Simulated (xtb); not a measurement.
Al₂Cl₄F₂, singlet, at a GFN2-xTB geometry (such geometries of metal compounds can be far from the true shape), atoms displaced at random by about 0.06 Å a coordinate; xtb with GFN2-xTB.

A correct input:

xtb was given this input:
```
$ xtb mol.xyz --gfn 2 --chrg 0 --uhf 0 --ohess --json

# file mol.xyz
8

Al     1.35368288     0.06290940     0.01592721
Al    -1.49175171     0.06367511    -0.03403343
F     -0.01400729     1.23222470     0.01369704
Cl     2.07191180     0.04668900     1.88999258
Cl     2.18669477    -0.06890759    -1.86722308
F      0.00545768    -1.16868944     0.06908911
Cl    -2.23066924    -0.02953474     1.92004314
Cl    -2.07703973    -0.17850669    -1.86139681
```

It converges to -30.27875 Eh.

Edit:
```diff
-$ xtb mol.xyz --gfn 2 --chrg 0 --uhf 0 --ohess --json
+$ xtb mol.xyz --gfn 2 --chrg 0 --uhf 0 --ohess --charge=0 --json
```

Task: What does the program do after this edit?

Result: An option is misspelt. The program ignores the option; the run is otherwise unchanged.

Edit:
```diff
-$ xtb mol.xyz --gfn 2 --chrg 0 --uhf 0 --ohess --json
+$ xtb mol.xyz --gfn 3 --chrg 0 --uhf 0 --ohess --json
```

Task: What does the program do after this edit?

Result: --gfn 3 names no method. The program accepts it and gives the same energy as the correct input, -30.27875 Eh, so here the slip does no harm.

Edit:
```diff
-$ xtb mol.xyz --gfn 2 --chrg 0 --uhf 0 --ohess --json
+$ xtb mol.xyz --gfn 2 --chrg 0 --uhf 0 --ohess --alpb toleune --json
```

Task: What happens when this is run?

Result: The solvent name is misspelt. The program stops before any SCF cycle: `-1- solv_model_loadInternalParam: solvent: 'toleune' is not parametrized`.
